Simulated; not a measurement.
System: hydroxy(trimethoxy)silane, C$_{3}$H$_{10}$O$_{4}$Si (charge 0, singlet). 
Structure (B3LYP-D3(BJ)/def2-TZVP minimum search):
```
Si
O 1 1.6268
C 2 1.4205 1 124.93
H 3 1.0897 2 107.95 1 -175.21
H 3 1.0922 4 109.15 2 -120.71
H 3 1.0933 4 108.83 5 -118.80
O 1 1.6289 2 106.73 3 48.52
C 7 1.4206 1 124.71 2 -171.80
H 8 1.0897 7 107.96 1 175.11
H 8 1.0922 9 109.16 7 120.78
H 8 1.0935 9 108.82 10 118.69
O 1 1.6292 2 107.29 3 171.66
C 12 1.4216 1 124.22 2 -48.91
H 13 1.0896 12 107.94 1 178.38
H 13 1.0921 14 109.20 12 120.68
H 13 1.0935 14 108.84 15 118.73
O 1 1.6370 2 114.56 3 -69.69
H 17 0.9601 1 117.22 2 -82.16
```
Charge 0, spin multiplicity 1.

Quantity: atomisation energy (electronic, to ground-state atoms), in eV. Cores are frozen in the correlated levels unless marked. Open shells are spin-unrestricted. Spin-orbit coupling is left out. No relativistic terms. The coupled-cluster limit lacks core correlation, which all-electron functionals hold. CBS marks a two-point X^-3 extrapolation of the correlation energy; Hartree-Fock from the larger set. The bracket is a focal-point correction in the basis named.

```tsv
level	program	atomisation energy (eV)
revPBE/def2-TZVPD	unnamed code	73.32
B3LYP/def2-TZVPD	unnamed code	(withheld)
PBE0/6-31G*	unnamed code	(withheld)
BHLYP/def2-TZVPD	unnamed code	72.45
B2PLYP-D3(BJ)/def2-TZVPD	unnamed code + dftd3	74.79
B2PLYP/def2-TZVPD	unnamed code	74.48
RI-MP2/CBS(aug-cc-pV(T+d)Z,aug-cc-pV(Q+d)Z)+[CCSD(T)-MP2]/aug-cc-pV(T+d)Z	unnamed code	75.83
```

**Question.** Complete the blanks.

**Answer.** 
- B3LYP/def2-TZVPD, atomisation energy (eV): 74.63
- PBE0/6-31G*, atomisation energy (eV): 74.15
